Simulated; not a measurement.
Abstraction of F: GaH(CH3)F + C2H3Si → GaH(CH3) + C2H3FSi

Species: GaH(CH3)F, singlet; C2H3Si `C#C[SiH2]`, doublet; GaH(CH3), doublet; C2H3FSi `C#C[SiH2]F`, singlet. A radical takes F: the energy is the difference in strength between the Ga–F bond broken and the Si–F bond made.

Shapes, held fixed at every level: PBE0-D4/def2-TZVP. Programs: an electronic-structure code. Electronic energies: no zero-point or thermal term.

| level | kind | ΔE (kJ/mol) | less CCSD(T)/def2-SVP | core time (sum over the molecules) |
| --- | --- | --- | --- | --- |
| MP2/def2-TZVPP | perturbation theory | -79.7 | -40.0 | – |
| HF/def2-SVP | Hartree–Fock | -49.9 | -10.2 | – |
| r2SCAN-D4/def2-TZVPP | meta-GGA | -53.5 | -13.8 | 43 s |
| B3LYP-D4/def2-TZVPP | global hybrid | -63.0 | -23.3 | 28 s |
| BHLYP-D4/def2-TZVPP | global hybrid | -70.4 | -30.7 | 22 s |
| PBE0-D4/def2-TZVPP | global hybrid | -57.0 | -17.3 | 22 s |
| wB97M-V/def2-TZVPP | range-separated hybrid | -72.0 | -32.3 | 79 s |
| CCSD(T)/def2-SVP | coupled cluster or CI | -39.7 | 0.0 | 22 s |

The highest level, CCSD(T)/def2-SVP, gives ΔE = -39.7 kJ/mol; the levels span -79.7 to -39.7. The column of differences is taken from that level and isn't an error. No measured value is set beside it here. Spin contamination: C2H3Si (⟨S²⟩ up to 0.85). Open shells run unrestricted. Relativity is left out for Ga. Outer-core shells of Ga are correlated, in sets that cover them unevenly. CCSD(T)/def2-SVP lies outside the range of all other levels here, so it shouldn't be taken on trust. Core time is wall time times threads, on shared x86 and Arm servers, and rough.

Run times: 31 timed runs behind this (inputs of 6 to 7 atoms) needed 1.3 s to 4.6 min of wall time each (median 3.4 s), on 2 to 4 threads (processor not recorded). For example: CCSD(T)/def2-SVP single point (4 runs, 6 to 7 atoms), 1.6 to 3 s each on 2 to 4 threads; MP2/def2-TZVPP single point (6 atoms), 4.6 min on 2 threads. This isn't a like-for-like benchmark. The program was a development build.
